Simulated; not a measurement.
Basis sets compared for C₁₂H₁₆O₃₂Ti₆ (started as a model of: Ti6O4(OH)4(O2CH)12). Charge 0, multiplicity 1. Geometry PBE-D4/def2-SVP. The program on 11 threads of AMD EPYC 7R13 on a shared host and a whole NVIDIA H100 80GB HBM3; times are rough, and most runs start from earlier orbitals.

```xyz
66

Ti   -0.063    0.046   -2.346
Ti    0.062   -0.046    2.346
Ti   -0.049   -2.347   -0.045
Ti    0.049    2.347    0.045
Ti   -2.346    0.048    0.063
Ti    2.346   -0.048   -0.063
O    -1.385   -1.269   -1.311
O     0.944   -0.992   -1.036
O    -0.996    1.030   -0.945
O     1.314    1.321   -1.332
O    -0.985   -0.990    0.999
O     1.329   -1.375    1.261
O    -1.259    1.323    1.383
O     1.037    0.951    0.983
O    -0.074   -1.747   -3.462
O    -0.064   -3.392   -1.882
C    -0.026   -2.949   -3.068
O    -0.108    1.881   -3.391
O    -0.033    3.463   -1.748
C    -0.133    3.067   -2.947
O    -1.905    0.160   -3.376
O    -3.474    0.160   -1.720
C    -3.085    0.235   -2.922
O     1.723   -0.025   -3.476
O     3.377   -0.089   -1.906
C     2.925   -0.118   -3.089
O    -0.002   -1.879    3.393
O    -0.080   -3.461    1.751
C    -0.099   -3.062    2.953
O     0.184    1.745    3.459
O     0.176    3.390    1.878
C     0.260    2.945    3.061
O    -1.725   -0.085    3.474
O    -3.379   -0.020    1.905
C    -2.929   -0.113    3.085
O     1.907   -0.049    3.378
O     3.476   -0.051    1.721
C     3.089   -0.005    2.927
O    -1.883   -3.391    0.038
O    -3.462   -1.746    0.114
C    -3.065   -2.949    0.139
O     1.739   -3.463   -0.168
O     3.386   -1.884   -0.183
C     2.939   -3.067   -0.254
O    -1.743    3.465    0.059
O    -3.390    1.885    0.072
C    -2.946    3.071    0.023
O     1.886    3.389    0.070
O     3.465    1.744   -0.002
C     3.071    2.944    0.092
H    -1.973   -1.809   -1.868
H     1.873    1.882   -1.898
H     1.894   -1.959    1.797
H    -1.794    1.886    1.970
H     0.041   -3.724   -3.874
H    -0.240    3.873   -3.718
H    -3.892    0.370   -3.688
H     3.691   -0.221   -3.900
H    -0.199   -3.864    3.730
H     0.402    3.716    3.862
H    -3.699   -0.214    3.893
H     3.902    0.067    3.695
H    -3.868   -3.724    0.249
H     3.708   -3.870   -0.393
H    -3.721    3.878   -0.043
H     3.878    3.715    0.189
```

The 6-31G sets use Cartesian d functions. Single mean-field runs in 6-31G, def2-SVP, def2-TZVP are fitted with def2-universal-jkfit.

Binding counts from free atoms (Ti triplet, O triplet, C triplet, H doublet) in the same basis, without a counterpoise term.

```
                        level  functions  energy (Eh)  HOMO (eV)  LUMO (eV)  binding per atom (eV)  wall time
                    HF/STO-3G        344   -7863.1571      -7.98       6.58                   4.20        7 s
                     HF/6-31G        602   -7949.7769     -11.67       0.82                   2.78      6.5 s
PBE-D4/def2-SVP (with forces)        882   -7965.7598      -6.49      -3.87                   5.59      7.5 s
             PBE0-D4/def2-SVP        882   -7965.6249      -8.06      -3.18                   5.24      9.5 s
```

Problem. Estimate the rows for PBE-D4/def2-TZVP, PBE0-D4/def2-TZVP.

Solution. 
| level | functions | energy (Eh) | HOMO (eV) | LUMO (eV) | binding per atom (eV) | wall time |
| --- | --- | --- | --- | --- | --- | --- |
| PBE-D4/def2-TZVP | 1730 | -7969.6742 | -6.55 | -3.84 | – | 12 s |
| PBE0-D4/def2-TZVP | 1730 | -7969.5482 | -8.04 | -3.00 | 5.12 | 20 s |
